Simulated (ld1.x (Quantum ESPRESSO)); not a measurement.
**Transferability test, ultrasoft potential for cadmium (Cd)**

cadmium (Cd), ultrasoft, made with ld1.x (Quantum ESPRESSO) 7.5 (LDA (PZ), scalar-relativistic). Core [Ar] 3d10 4s2, reference 4p6 4d10 5s1 5p1. Waves: 5s (bound): rcut 2.20, rcutus 2.45 bohr; 5s channel at 4.5 Ry: rcut 2.20, rcutus 2.45 bohr; 4p (bound): rcut 1.35, rcutus 1.85 bohr; 5p (bound): rcut 1.35, rcutus 1.85 bohr; 4d (bound): rcut 1.55, rcutus 1.90 bohr; 4d channel at 3.5 Ry: rcut 1.55, rcutus 1.90 bohr; 4f channel at 0.5 Ry: rcut 2.05, rcutus 2.45 bohr; 4f channel at 2.4 Ry: rcut 2.05, rcutus 2.45 bohr. Local part: all-electron potential smoothed inside 1.40 bohr (lloc = -1). Core correction: a·sin(br)/r model core, default radius (core density twice the valence density). Augmentation charge: PSQ, radius 1.50 bohr.

Energies are relative to the spin-unpolarised reference configuration 4p6 4d10 5s1 5p1; without spin polarisation the order of configurations can differ from experiment. Not all tests gave a result: test run stopped at test 4 of 9 (negative rho).

Its overlap operator is not positive definite in a basis up to 400 Ry (lowest eigenvalue p -0.64), so the file is unfit for use: the generalised eigenproblem breaks down once the basis is large enough, and its test numbers describe a broken file.

```json
{"valence configuration": "4p6 4d10 5s2 5p0", "charge": "0", "ΔE all-electron (eV)": "-4.790", "error AE − PS (meV)": "-82"}
{"valence configuration": "4p6 4d10 5s1 5p0", "charge": "+1", "ΔE all-electron (eV)": "4.838", "error AE − PS (meV)": "-72"}
{"valence configuration": "4p6 4d10 5s0 5p0", "charge": "+2", "ΔE all-electron (eV)": "22.358", "error AE − PS (meV)": "-48"}
```

Levels in the configuration 4p6 4d10 5s1 5p0:

```csv
level,all-electron (eV),pseudo (eV)
4p,-75.913,-75.565
4d,-20.744,-20.685
5s,-13.458,-13.438
```

Note: ghost state, extra bound levels that the all-electron valence spectrum of the same l lacks: s at -413.2 eV (p not tested). A true bound ghost makes a file unfit for plane-wave use.

The run behind this took 2.8 s (wall time) on one thread (processor not recorded).
